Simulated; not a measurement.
The numbers below are computed, except where a source is named.
Code: a radial shooting solver on a logarithmic mesh with Libxc functionals. Model: scalar-relativistic Kohn-Sham, PBE, spin-unpolarised, spherical densities, finite nucleus; Fermi nuclear charge, rms radius of each element as measured or else 0.836 A^(1/3) + 0.57 fm. Each species is in its NIST ground configuration. Rank Tc, Re, Mn, Bh by mean radius of the outermost orbital (bohr), largest first.

Answer. Tc 3.30, Mn 3.09, Re 3.07, Bh 2.88.

Timing: 8 timed runs behind this took 0.06 to 0.15 s of wall time each (median 0.1 s), on one thread (processor not recorded).
